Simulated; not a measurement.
Program: an electronic-structure code. Geometries: PBE0-D4/def2-TZVP. ΔE: electronic, gas phase. CCSD(T)/CBS is the MP2 limit (def2-TZVPP, def2-QZVPP) plus CCSD(T) − MP2 in def2-TZVPP, frozen cores. DFT in def2-TZVPP. Scalar relativity is left out up to krypton. One conformer a species, not always the lowest.

Reaction (redistribution): `C[N]([SiH3])[ZnH]` + `FCCO[SiH3]` → `[SiH3]O[CH2][ZnH]` + `CN([SiH3])CF`

`C[N]([SiH3])[ZnH]`:

```xyz
11

C     1.262   -0.747    0.070
N     0.116    0.097   -0.234
Si   -1.209    0.086    0.849
Zn    0.025    1.166   -1.717
H     1.722   -0.483    1.031
H     2.046   -0.662   -0.688
H     0.987   -1.809    0.121
H    -1.836   -1.262    0.996
H    -0.842    0.531    2.228
H    -2.224    1.030    0.294
H    -0.046    2.052   -2.950
```

`FCCO[SiH3]`:

Z-matrix (Å, degrees):
```
C
C 1 1.501
F 1 1.380 2 110.6
H 1 1.095 2 110.0 3 119.4
H 1 1.094 2 110.3 3 -119.5
O 2 1.406 1 110.0 3 70.4
H 2 1.099 1 108.9 3 -51.9
H 2 1.099 1 108.3 3 -168.9
Si 6 1.644 2 123.3 1 -155.3
H 9 1.490 6 111.1 2 -66.9
H 9 1.489 6 110.3 2 52.9
H 9 1.480 6 106.4 2 173.3
```

`[SiH3]O[CH2][ZnH]`:

```xyz
10

Si   -0.148   -1.415   -1.072
O    -0.142   -0.520    0.307
C     0.141    0.885    0.240
Zn    0.065    1.586    2.076
H    -0.469   -2.808   -0.680
H     1.182   -1.361   -1.742
H    -1.166   -0.902   -2.032
H    -0.588    1.386   -0.413
H     1.128    1.051   -0.213
H    -0.003    2.099    3.528
```

`CN([SiH3])CF`:

Z-matrix (Å, degrees):
```
C
N 1 1.452
H 1 1.095 2 109.9
H 1 1.095 2 112.7 3 120.8
H 1 1.092 2 110.0 3 -118.4
Si 2 1.733 1 119.3 3 151.0
C 2 1.401 1 115.6 3 -50.4
H 6 1.486 2 107.8 1 -52.3
H 6 1.490 2 114.3 1 67.2
H 6 1.484 2 106.9 1 -172.0
F 7 1.405 2 112.7 1 -72.9
H 7 1.095 2 110.9 1 45.0
H 7 1.092 2 110.7 1 168.2
```

| level | ΔE (kJ/mol) | difference from CCSD(T)/CBS |
| --- | --- | --- |
| r2SCAN-D4 | 66.3 | -3.0 |
| ωB97X-V | 63.2 | -6.1 |
| ωB97M-V | 61.6 | -7.7 |
| r2SCAN | 66.4 | -2.9 |
| HF/def2-TZVPP | 76.2 | 6.9 |
| SCS-MP2/def2-TZVPP | 70.5 | 1.2 |
| HF/def2-QZVPP | 78.0 | 8.7 |
| MP2/def2-QZVPP | 71.2 | 1.9 |
| SCS-MP2/def2-QZVPP | 72.0 | 2.7 |
| HF/CBS(def2) | 78.2 | 8.9 |
| CCSD(T)/CBS | 69.3 | 0 |

Largest T1 diagnostic among the species: 0.015.

In def2-TZVPP, CCSD(T) changes the Hartree–Fock value by −8.4 kJ/mol (the triples alone add −1.5 kJ/mol) and MP2 changes it by −6.5 kJ/mol. From PBE to PBE0 (25 % exact exchange), in def2-TZVPP and without D4, ΔE moves by +5.2 kJ/mol.

CCSD(T)/CBS has its own doubt, a few kJ/mol, so smaller differences from it don't rank the levels.

Wall times of runs on species here (10 to 13 atoms): PBE0-D4/def2-TZVPP single point (4 runs), 1.9 to 3.6 s each; wB97X-V/def2-TZVPP single point (4 runs), 4.8 to 9.5 s each; B97M-V/def2-TZVPP single point (3 runs), 4 to 12 s each; MP2/def2-QZVPP single point (2 runs), 30 to 33 s each; PBE0-D4/def2-TZVP relaxation (4 runs), 25 to 58 s each; CCSD(T)/def2-TZVPP single point (2 runs), 4.4 to 4.8 min each. They ran on 4 threads of various Arm Neoverse and Intel Xeon processors (where recorded). Some hosts were shared, and the program was a development build.
